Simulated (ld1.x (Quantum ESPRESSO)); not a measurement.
**Building the RRKJ potential for Ta (Z = 73) (PBE, fully relativistic).**

The input file (ld1.x (Quantum ESPRESSO) 7.5):

```
&input
   title='Ta', zed=73., rel=2, dft='PBE', iswitch=3,
   config='[Xe] 4f14 5d3 5f-2 6s0 6p0', rel_dist='average',
   nld=7, rlderiv=2.45, eminld=-9.0, emaxld=5.0, deld=0.04
 /
 &inputp
   pseudotype=2, tm=.false., rho0=0.001, lloc=-1, rcloc=1.65,
   nlcc=.true., rcore=1.30,
   file_pseudopw='Ta.UPF', file_wfcaegen='ae.wfc', file_wfcncgen='nc.wfc', file_beta='beta', file_chi='chi'
 /
4
5S  1  0   2.00   0.00  1.45  1.45  0.0
5P  2  1   6.00   0.00  2.25  2.25  0.0
5D  3  2   3.00   0.00  2.25  2.25  0.0
5F  4  3  -2.00   0.25  1.90  1.90  0.0
 &test
   configts(1)='5s2 5p6 5d3 6s0 6p0'
 /
```

Command:

```bash
ld1.x < Ta.in > Ta.out
```

Resulting log (shortened: banner, matrices, multipoles, cross overlaps and the repeated all-electron block are left out):

```
Program LD1 v.7.5
     --------------------------- All-electron run ----------------------------

     Ta
     dirac relativistic calculation

     atomic number is 73.00
     dft =PBE   lsd =0 sic =0 latt =0  beta=0.20 tr2=1.0E-14
     Exchange-correlation= PBE
                           (   1   4   3   4   0   0   0)
     mesh =1273 r(mesh) = 100.43799 a.u. xmin = -7.00 dx = 0.01250
     1 Ry =  13.60569312 eV, c = 137.03599908

     n l j   nl                  e(Ry)          e(Ha)          e(eV)
     Spin orbit split results
     1 0 0.5 1S 1( 2.00)     -4946.1066     -2473.0533    -67295.2080
     2 0 0.5 2S 1( 2.00)      -850.1576      -425.0788    -11566.9828
     2 1 0.5 2P 1( 2.00)      -812.4474      -406.2237    -11053.9094
     2 1 1.5 2P 1( 4.00)      -719.0800      -359.5400     -9783.5813
     3 0 0.5 3S 1( 2.00)      -195.6256       -97.8128     -2661.6219
     3 1 0.5 3P 1( 2.00)      -178.8876       -89.4438     -2433.8903
     3 1 1.5 3P 1( 4.00)      -158.7870       -79.3935     -2160.4067
     4 0 0.5 4S 1( 2.00)       -40.7944       -20.3972      -555.0366
     4 1 0.5 4P 1( 2.00)       -33.8972       -16.9486      -461.1952
     4 1 1.5 4P 1( 4.00)       -29.2694       -14.6347      -398.2302
     3 2 1.5 3D 1( 4.00)      -130.5685       -65.2843     -1776.4750
     3 2 2.5 3D 1( 6.00)      -126.1910       -63.0955     -1716.9163
     5 0 0.5 5S 1( 2.00)        -6.4951        -3.2476       -88.3708
     5 1 0.5 5P 1( 2.00)        -4.5004        -2.2502       -61.2305
     5 1 1.5 5P 1( 4.00)        -3.8569        -1.9284       -52.4752
     4 2 1.5 4D 1( 4.00)       -17.9475        -8.9738      -244.1882
     4 2 2.5 4D 1( 6.00)       -17.0974        -8.5487      -232.6223
     4 3 2.5 4F 1( 6.00)        -3.0345        -1.5173       -41.2870
     4 3 3.5 4F 1( 8.00)        -2.8888        -1.4444       -39.3046
     5 2 1.5 5D 1( 1.20)        -1.3763        -0.6882       -18.7259
     5 2 2.5 5D 1( 1.80)        -1.3249        -0.6624       -18.0258
     6 0 0.5 6S 1( 0.00)        -1.3543        -0.6772       -18.4265
     6 1 0.5 6P 1( 0.00)        -0.9734        -0.4867       -13.2432
     6 1 1.5 6P 1( 0.00)        -0.9019        -0.4509       -12.2707
     Averaged results
     1 0     1S 1( 2.00)     -4946.1066     -2473.0533    -67295.2080
     2 0     2S 1( 2.00)      -850.1576      -425.0788    -11566.9828
     2 1     2P 1( 6.00)      -750.2024      -375.1012    -10207.0240
     3 0     3S 1( 2.00)      -195.6256       -97.8128     -2661.6219
     3 1     3P 1( 6.00)      -165.4872       -82.7436     -2251.5679
     4 0     4S 1( 2.00)       -40.7944       -20.3972      -555.0366
     4 1     4P 1( 6.00)       -30.8120       -15.4060      -419.2185
     3 2     3D 1(10.00)      -127.9420       -63.9710     -1740.7398
     5 0     5S 1( 2.00)        -6.4951        -3.2476       -88.3708
     5 1     5P 1( 6.00)        -4.0714        -2.0357       -55.3936
     4 2     4D 1(10.00)       -17.4375        -8.7187      -237.2487
     4 3     4F 1(14.00)        -2.9513        -1.4756       -40.1542
     5 2     5D 1( 3.00)        -1.3455        -0.6727       -18.3058
     6 0     6S 1( 0.00)        -1.3543        -0.6772       -18.4265
     6 1     6P 1( 0.00)        -0.9257        -0.4629       -12.5949

     final scf error:  2.3E-15 reached in  27 iterations

     Etot =  -31250.079822 Ry,  -15625.039911 Ha, -425178.996123 eV

     Ekin =   35088.737251 Ry,   17544.368626 Ha,  477406.591114 eV
     Encl =  -77869.363949 Ry,  -38934.681974 Ha,-1059466.669571 eV
     Eh   =   12164.498005 Ry,    6082.249002 Ha,  165506.426845 eV
     Exc  =    -633.951129 Ry,    -316.975564 Ha,   -8625.344511 eV

     normalization and overlap integrals

     s(1S/1S) =  1.000000  <r> =   0.0187  <r2> =    0.0005  r(max) =   0.0116
     s(2S/2S) =  1.000000  <r> =   0.0783  <r2> =    0.0073  r(max) =   0.0670
     s(2P/2P) =  1.000000  <r> =   0.0649  <r2> =    0.0052  r(max) =   0.0503
     s(2P/2P) =  1.000000  <r> =   0.0727  <r2> =    0.0064  r(max) =   0.0570
     s(3S/3S) =  1.000000  <r> =   0.2043  <r2> =    0.0478  r(max) =   0.1891
     s(3P/3P) =  1.000000  <r> =   0.1942  <r2> =    0.0440  r(max) =   0.1776
     s(3P/3P) =  1.000000  <r> =   0.2088  <r2> =    0.0506  r(max) =   0.1915
     s(4S/4S) =  1.000000  <r> =   0.4586  <r2> =    0.2377  r(max) =   0.4315
     s(4P/4P) =  1.000000  <r> =   0.4644  <r2> =    0.2458  r(max) =   0.4315
     s(4P/4P) =  1.000000  <r> =   0.4975  <r2> =    0.2818  r(max) =   0.4593
     s(3D/3D) =  1.000000  <r> =   0.1829  <r2> =    0.0393  r(max) =   0.1491
     s(3D/3D) =  1.000000  <r> =   0.1874  <r2> =    0.0411  r(max) =   0.1529
     s(5S/5S) =  1.000000  <r> =   1.1012  <r2> =    1.3639  r(max) =   0.9847
     s(5P/5P) =  1.000000  <r> =   1.2192  <r2> =    1.6858  r(max) =   1.0613
     s(5P/5P) =  1.000000  <r> =   1.3238  <r2> =    1.9886  r(max) =   1.1584
     s(4D/4D) =  1.000000  <r> =   0.5165  <r2> =    0.3095  r(max) =   0.4536
     s(4D/4D) =  1.000000  <r> =   0.5279  <r2> =    0.3233  r(max) =   0.4651
     s(4F/4F) =  1.000000  <r> =   0.6337  <r2> =    0.5106  r(max) =   0.4369
     s(4F/4F) =  1.000000  <r> =   0.6445  <r2> =    0.5296  r(max) =   0.4424
     s(5D/5D) =  1.000000  <r> =   1.9538  <r2> =    4.4957  r(max) =   1.5251
     s(5D/5D) =  1.000000  <r> =   2.0140  <r2> =    4.7761  r(max) =   1.5637
     s(6S/6S) =  1.000000  <r> =   2.8959  <r2> =    9.3946  r(max) =   2.5781
     s(6P/6P) =  1.000000  <r> =   3.4635  <r2> =   13.4569  r(max) =   3.0711
     s(6P/6P) =  1.000000  <r> =   3.6965  <r2> =   15.2999  r(max) =   3.3103

     ------------------------ End of All-electron run ------------------------

     --------------------- Generating NC pseudopotential ---------------------

      Generating local potential from pseudized AE potential:
      Matching radius rcloc =   1.6500

      Local pseudo, rcloc= 1.665 Estimated cut-off energy=     8.63 Ry

      Computing core charge for nlcc:

       r > 1.31 : true rho core
       r < 1.31 : rho core = a sin(br)/r    a=   4.00  b=   2.05

      Integrated core pseudo-charge :   3.37

     Fully relativistic calculation: |psi|^2

     Wfc 5S LC norm =  0.99960257 SC norm =  0.00039738 missing  0.00000005

     Wfc 5P LC norm =  0.99967726 SC norm =  0.00032265 missing  0.00000009

     Wfc 5P LC norm =  0.99972420 SC norm =  0.00027532 missing  0.00000048

     Wfc 5D LC norm =  0.99987453 SC norm =  0.00012540 missing  0.00000007

     Wfc 5D LC norm =  0.99988211 SC norm =  0.00011270 missing  0.00000519

      Wfc   5S  rcut= 1.433  Estimated cut-off energy=       25.31 Ry
      Using 4 Bessel functions for this wfc, rho(0) = 0.001
      This function has    0 nodes for 0 < r <    1.433

      Wfc   5P  rcut= 2.247  Estimated cut-off energy=       37.12 Ry
      This function has    0 nodes for 0 < r <    2.247

      Wfc   5P  rcut= 2.247  Estimated cut-off energy=       36.80 Ry
      This function has    0 nodes for 0 < r <    2.247

      Wfc   5D  rcut= 2.247  Estimated cut-off energy=       46.38 Ry
      This function has    0 nodes for 0 < r <    2.247

      Wfc   5D  rcut= 2.247  Estimated cut-off energy=       46.31 Ry
      This function has    0 nodes for 0 < r <    2.247

      Wfc   5F  rcut= 1.886  Estimated cut-off energy=       79.74 Ry
      This function has    0 nodes for 0 < r <    1.886

      Wfc   5F  rcut= 1.886  Estimated cut-off energy=       79.70 Ry
      This function has    0 nodes for 0 < r <    1.886

     ------------------- End of pseudopotential generation -------------------

     Computing logarithmic derivative in   2.43710

       Warning: n=2, l=0 expected 1 nodes, found 2
       Setting wfc to zero for this iteration
       (This warning will only be printed once per wavefunction)

     Computing logarithmic derivative in   2.43710
     Computing the partial wave expansion
     R is outside the sphere for l=    0 j= 0.50
     R is outside the sphere for l=    1 j= 0.50
     R is outside the sphere for l=    1 j= 1.50
     R is outside the sphere for l=    2 j= 1.50
     R is outside the sphere for l=    2 j= 2.50
     R is outside the sphere for l=    3 j= 2.50
     R is outside the sphere for l=    3 j= 3.50

     ---------------------- Testing the pseudopotential ----------------------

     Ta
     dirac relativistic calculation

     atomic number is 73.00   valence charge is 13.00
     dft =PBE   lsd =0 sic =0 latt =0  beta=0.20 tr2=1.0E-14
     mesh =1273 r(mesh) = 100.43799 xmin = -7.00 dx = 0.01250

     n l  j  nl             e AE (Ry)       e PS (Ry)    De AE-PS (Ry)
     1 0 0.5 5S   1( 2.00)       -6.49513       -6.49513       -0.00000
     2 1 0.5 5P   1( 2.00)       -4.50036       -4.50036       -0.00000
     2 1 1.5 5P   1( 4.00)       -3.85686       -3.85686       -0.00000
     3 2 1.5 5D   1( 1.20)       -1.37633       -1.37633       -0.00000
     3 2 2.5 5D   1( 1.80)       -1.32487       -1.32487        0.00000
     2 0 0.5 6S   1( 0.00)       -1.35432       -1.35432        0.00000
     3 1 0.5 6P   1( 0.00)       -0.97336       -0.97104       -0.00232
     3 1 1.5 6P   1( 0.00)       -0.90188       -0.90850        0.00662  !

     eps = 2.0E-15  iter =  9

     Etot =  -31250.079822 Ry,  -15625.039911 Ha, -425178.996123 eV
     Etotps =  -119.145893 Ry,     -59.572947 Ha,   -1621.062459 eV

     Ekin =      35.128551 Ry,      17.564275 Ha,     477.948281 eV
     Encl =    -219.329793 Ry,    -109.664896 Ha,   -2984.133853 eV
     Ehrt =      76.645398 Ry,      38.322699 Ha,    1042.813764 eV
     Ecxc =     -18.472657 Ry,      -9.236329 Ha,    -251.333308 eV
     (Ecc =      -3.628951 Ry,      -1.814476 Ha,     -49.374398 eV)
     Epseu=       6.882608 Ry,       3.441304 Ha,      93.642656 eV

     ---------------------- End of pseudopotential test ----------------------
```

Generation and configuration tests took about 4.3 s on one core of a shared server CPU.

Transferability test of the new file with ld1.x, input:

```
&input
   title='Ta', zed=73., rel=2, dft='PBE', iswitch=2,
   config='[Xe] 4f14 5d3 5f-2 6s0 6p0', rel_dist='average'
 /
 &test
   file_pseudo='Ta.UPF', nconf=8,
   configts(1)='5s2 5p6 5d3 6s0 6p0',
   configts(2)='5s2 5p6 5d3 6s2 6p0',
   configts(3)='5s2 5p6 5d3 6s1 6p0',
   configts(4)='5s2 5p6 5d2 6s0 6p0',
   configts(5)='5s2 5p6 5d4 6s1 6p0',
   configts(6)='5s2 5p5 5d3 6s2 6p0',
   configts(7)='5s1 5p6 5d3 6s2 6p0',
   configts(8)='5s2 5p6 5d4 6s0 6p0'
 /
```

```bash
ld1.x < Ta.test.in > Ta.test.out
```

Pseudopotential blocks of its output, shortened (energy terms left out; the distinct warnings before each block abridged to one line each):

```
     Warning: n=2, l=0 expected 1 nodes, found 2
     ---------------------- Testing the pseudopotential ----------------------

     n l  j  nl             e AE (Ry)       e PS (Ry)    De AE-PS (Ry)
     1 0 0.5 5S   1( 2.00)       -6.49513       -6.49513       -0.00000
     2 1 0.5 5P   1( 2.00)       -4.50036       -4.50036       -0.00000
     2 1 1.5 5P   1( 4.00)       -3.85686       -3.85686       -0.00000
     3 2 1.5 5D   1( 1.20)       -1.37633       -1.37633       -0.00000
     3 2 2.5 5D   1( 1.80)       -1.32487       -1.32487        0.00000
     2 0 0.5 6S   1( 0.00)       -1.35432       -1.35432        0.00000
     3 1 0.5 6P   1( 0.00)       -0.97336       -0.97104       -0.00232
     3 1 1.5 6P   1( 0.00)       -0.90188       -0.90850        0.00662  !

     eps = 1.9E-15  iter = 20

     Etot =  -31250.079822 Ry,  -15625.039911 Ha, -425178.996123 eV
     Etotps =  -119.145893 Ry,     -59.572946 Ha,   -1621.062450 eV

     ---------------------- End of pseudopotential test ----------------------

          BEWARE! Errors in PS-KS equations
     Warning: n=1, l=0 expected 0 nodes, found 2
     Warning: n=2, l=1 expected 0 nodes, found 1
     Warning: n=3, l=1 expected 1 nodes, found 3
     ---------------------- Testing the pseudopotential ----------------------

     n l  j  nl             e AE (Ry)       e PS (Ry)    De AE-PS (Ry)
     1 0 0.5 5S   1( 2.00)       -5.35320       -4.15312       -1.20007  !
     2 1 0.5 5P   1( 2.00)       -3.35793       -2.16009       -1.19783  !
     2 1 1.5 5P   1( 4.00)       -2.71489       -1.52335       -1.19154  !
     3 2 1.5 5D   1( 1.20)       -0.29042       -0.11171       -0.17871  !
     3 2 2.5 5D   1( 1.80)       -0.24748       -0.12372       -0.12376  !
     2 0 0.5 6S   1( 2.00)       -0.40025       -0.40025        0.00000
     3 1 0.5 6P   1( 0.00)       -0.12604       -0.12604        0.00000
     3 1 1.5 6P   1( 0.00)       -0.09407       -0.09407        0.00000

     eps = 4.9E-16  iter = 15

     Etot =  -31251.802981 Ry,  -15625.901490 Ha, -425202.440895 eV
     Etotps =   -23.506031 Ry,     -11.753015 Ha,    -319.815839 eV
     dEtot_ae =      -1.723159 Ry
     dEtot_ps =      95.639862 Ry,   Delta E=     -97.363021 Ry

     ---------------------- End of pseudopotential test ----------------------

          BEWARE! Errors in PS-KS equations
     ---------------------- Testing the pseudopotential ----------------------

     n l  j  nl             e AE (Ry)       e PS (Ry)    De AE-PS (Ry)
     1 0 0.5 5S   1( 2.00)       -5.88213       -6.49513        0.61300  !
     2 1 0.5 5P   1( 2.00)       -3.88786       -4.50036        0.61250  !
     2 1 1.5 5P   1( 4.00)       -3.24540       -3.85686        0.61145  !
     3 2 1.5 5D   1( 1.20)       -0.79908       -1.37633        0.57724  !
     3 2 2.5 5D   1( 1.80)       -0.75212       -1.32487        0.57276  !
     2 0 0.5 6S   1( 1.00)       -0.85395       -0.85395        0.00000
     3 1 0.5 6P   1( 0.00)       -0.52405       -0.40579       -0.11826  !
     3 1 1.5 6P   1( 0.00)       -0.47184       -0.38774       -0.08410  !

     eps = 6.1E-15  iter = 19

     Etot =  -31251.180338 Ry,  -15625.590169 Ha, -425193.969410 eV
     Etotps =  -119.999839 Ry,     -59.999919 Ha,   -1632.680980 eV
     dEtot_ae =      -1.100516 Ry
     dEtot_ps =      -0.853946 Ry,   Delta E=      -0.246570 Ry

     ---------------------- End of pseudopotential test ----------------------

          ---------------------- Testing the pseudopotential ----------------------

     n l  j  nl             e AE (Ry)       e PS (Ry)    De AE-PS (Ry)
     1 0 0.5 5S   1( 2.00)       -7.41117       -7.41774        0.00658  !
     2 1 0.5 5P   1( 2.00)       -5.40361       -5.40915        0.00554  !
     2 1 1.5 5P   1( 4.00)       -4.74752       -4.75311        0.00559  !
     3 2 1.5 5D   1( 0.80)       -2.17536       -2.17787        0.00251
     3 2 2.5 5D   1( 1.20)       -2.11505       -2.11752        0.00247
     2 0 0.5 6S   1( 0.00)       -1.99628       -1.99628        0.00000
     3 1 0.5 6P   1( 0.00)       -1.54750       -1.54503       -0.00247
     3 1 1.5 6P   1( 0.00)       -1.44965       -1.46260        0.01295  !

     eps = 5.3E-15  iter = 21

     Etot =  -31248.345808 Ry,  -15624.172904 Ha, -425155.403667 eV
     Etotps =  -117.410792 Ry,     -58.705396 Ha,   -1597.455210 eV
     dEtot_ae =       1.734014 Ry
     dEtot_ps =       1.735100 Ry,   Delta E=      -0.001087 Ry

     ---------------------- End of pseudopotential test ----------------------

          BEWARE! Errors in PS-KS equations
     ---------------------- Testing the pseudopotential ----------------------

     n l  j  nl             e AE (Ry)       e PS (Ry)    De AE-PS (Ry)
     1 0 0.5 5S   1( 2.00)       -5.22995       -0.00545       -5.22450  !
     2 1 0.5 5P   1( 2.00)       -3.24032       -0.00062       -3.23970  !
     2 1 1.5 5P   1( 4.00)       -2.60272       -0.00034       -2.60238  !
     3 2 1.5 5D   1( 1.60)       -0.21885       -0.00003       -0.21882  !
     3 2 2.5 5D   1( 2.40)       -0.18010       -0.00003       -0.18007  !
     2 0 0.5 6S   1( 1.00)       -0.36534       -0.16004       -0.20529  !
     3 1 0.5 6P   1( 0.00)       -0.10976       -0.10976        0.00000
     3 1 1.5 6P   1( 0.00)       -0.08257       -0.08257        0.00000

     eps = 1.3E-15  iter = 45

     Etot =  -31251.649408 Ry,  -15625.824704 Ha, -425200.351435 eV
     Etotps =    -3.802635 Ry,      -1.901317 Ha,     -51.737481 eV
     dEtot_ae =      -1.569586 Ry
     dEtot_ps =     115.343258 Ry,   Delta E=    -116.912844 Ry

     ---------------------- End of pseudopotential test ----------------------

          BEWARE! Errors in PS-KS equations
     ---------------------- Testing the pseudopotential ----------------------

     n l  j  nl             e AE (Ry)       e PS (Ry)    De AE-PS (Ry)
     1 0 0.5 5S   1( 2.00)       -6.24958      -10.93973        4.69015  !
     2 1 0.5 5P   1( 1.67)       -4.23000       -8.85193        4.62194  !
     2 1 1.5 5P   1( 3.33)       -3.56465       -8.12496        4.56031  !
     3 2 1.5 5D   1( 1.20)       -1.00768       -1.29397        0.28629  !
     3 2 2.5 5D   1( 1.80)       -0.95137       -1.23425        0.28288  !
     2 0 0.5 6S   1( 2.00)       -0.95026       -0.95026        0.00000
     3 1 0.5 6P   1( 0.00)       -0.58527       -0.58527        0.00000
     3 1 1.5 6P   1( 0.00)       -0.52288       -0.52288        0.00000

     eps = 7.7E-15  iter = 44

     Etot =  -31248.459891 Ry,  -15624.229946 Ha, -425156.955848 eV
     Etotps =  -109.303945 Ry,     -54.651972 Ha,   -1487.155928 eV
     dEtot_ae =       1.619930 Ry
     dEtot_ps =       9.841948 Ry,   Delta E=      -8.222018 Ry

     ---------------------- End of pseudopotential test ----------------------

          BEWARE! Errors in PS-KS equations
     ---------------------- Testing the pseudopotential ----------------------

     n l  j  nl             e AE (Ry)       e PS (Ry)    De AE-PS (Ry)
     1 0 0.5 5S   1( 1.00)       -6.30364      -11.00584        4.70220  !
     2 1 0.5 5P   1( 2.00)       -4.27624       -8.91437        4.63814  !
     2 1 1.5 5P   1( 4.00)       -3.60420       -8.18306        4.57886  !
     3 2 1.5 5D   1( 1.20)       -1.02470       -1.31310        0.28840  !
     3 2 2.5 5D   1( 1.80)       -0.96676       -1.25179        0.28503  !
     2 0 0.5 6S   1( 2.00)       -0.95115       -0.95115        0.00000
     3 1 0.5 6P   1( 0.00)       -0.58483       -0.58483        0.00000
     3 1 1.5 6P   1( 0.00)       -0.52242       -0.52242        0.00000

     eps = 6.2E-15  iter = 51

     Etot =  -31245.990584 Ry,  -15622.995292 Ha, -425123.359204 eV
     Etotps =  -106.784463 Ry,     -53.392232 Ha,   -1452.876638 eV
     dEtot_ae =       4.089238 Ry
     dEtot_ps =      12.361429 Ry,   Delta E=      -8.272191 Ry

     ---------------------- End of pseudopotential test ----------------------

          ---------------------- Testing the pseudopotential ----------------------

     n l  j  nl             e AE (Ry)       e PS (Ry)    De AE-PS (Ry)
     1 0 0.5 5S   1( 2.00)       -5.71772       -5.71478       -0.00295
     2 1 0.5 5P   1( 2.00)       -3.73032       -3.72806       -0.00226
     2 1 1.5 5P   1( 4.00)       -3.09446       -3.09225       -0.00221
     3 2 1.5 5D   1( 1.60)       -0.69290       -0.69217       -0.00073
     3 2 2.5 5D   1( 2.40)       -0.64998       -0.64931       -0.00067
     2 0 0.5 6S   1( 0.00)       -0.79336       -0.79336        0.00000
     3 1 0.5 6P   1( 0.00)       -0.48245       -0.48106       -0.00139
     3 1 1.5 6P   1( 0.00)       -0.43593       -0.43924        0.00331

     eps = 6.6E-15  iter = 26

     Etot =  -31251.075024 Ry,  -15625.537512 Ha, -425192.536543 eV
     Etotps =  -120.140592 Ry,     -60.070296 Ha,   -1634.596022 eV
     dEtot_ae =      -0.995203 Ry
     dEtot_ps =      -0.994699 Ry,   Delta E=      -0.000503 Ry

     ---------------------- End of pseudopotential test ----------------------
```
